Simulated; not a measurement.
InH2(OEt) (C₂H₇InO), 11 atoms. Hardware: 2 threads of Intel Xeon Platinum 8488C on a shared host.

In the def2 sets In takes a core potential; there is no spin–orbit coupling. Correlated methods freeze 7 core orbitals; core or outer-core shells of In are correlated, in sets that lack core-valence functions.

**Question.** How many basis functions does each of these runs have, and roughly what does it cost? B3LYP-D4/def2-TZVP, charge 0 singlet, energy, from earlier orbitals; PBE0-D4/def2-SVP, charge 0 singlet, energy, from earlier orbitals; MP2/def2-TZVP, charge 0 singlet, energy, from earlier orbitals; PBE-D4/def2-SVP, charge 0 singlet, energy, from earlier orbitals; PBE-D4/def2-TZVP, charge 0 singlet, energy and forces, from earlier orbitals; PBE0-D4/def2-TZVP, charge 0 singlet, energy, from earlier orbitals; CCSD(T)/def2-SVP, charge 0 singlet, energy, from earlier orbitals; r2SCAN-D4/def2-TZVP, charge 0 singlet, energy, from earlier orbitals; revPBE-D4/def2-TZVP, charge 0 singlet, energy, from earlier orbitals; PBE-D4/def2-SVP, charge 0 singlet, relaxation, 6 steps; PBE0-D4/def2-SVP, charge 0 singlet, energy with a search over starts; PBE-QIDH/def2-TZVP, charge 0 singlet, energy, from earlier orbitals.

**Answer.** Other jobs shared the machine, so times can vary by a factor of up to 3. A dash marks memory too small to be measured apart from the calling script's.

| run | functions | fitting or Cholesky vectors | wall time | peak host memory (GiB) |
| --- | --- | --- | --- | --- |
| PBE-D4/def2-SVP, charge 0 singlet, energy, from earlier orbitals | 103 | 1181 | 1.6 s | – |
| PBE0-D4/def2-SVP, charge 0 singlet, energy, from earlier orbitals | 103 | 1232 | 1.8 s | – |
| revPBE-D4/def2-TZVP, charge 0 singlet, energy, from earlier orbitals | 185 | 1207 | 2.4 s | – |
| PBE0-D4/def2-SVP, charge 0 singlet, energy with a search over starts | 103 | 1232 | 2.9 s | – |
| PBE-D4/def2-TZVP, charge 0 singlet, energy and forces, from earlier orbitals | 185 | 1207 | 3 s | – |
| B3LYP-D4/def2-TZVP, charge 0 singlet, energy, from earlier orbitals | 185 | 1284 | 3.4 s | – |
| PBE0-D4/def2-TZVP, charge 0 singlet, energy, from earlier orbitals | 185 | 1300 | 3.4 s | – |
| MP2/def2-TZVP, charge 0 singlet, energy, from earlier orbitals | 185 | 1440 | 4.1 s | – |
| r2SCAN-D4/def2-TZVP, charge 0 singlet, energy, from earlier orbitals | 185 | 1207 | 4.4 s | – |
| PBE-QIDH/def2-TZVP, charge 0 singlet, energy, from earlier orbitals | 185 | 1440 | 7 s | – |
| CCSD(T)/def2-SVP, charge 0 singlet, energy, from earlier orbitals | 103 | 1124 | 12 s | – |
| PBE-D4/def2-SVP, charge 0 singlet, relaxation, 6 steps | 103 | 1181 | 15 s | – |
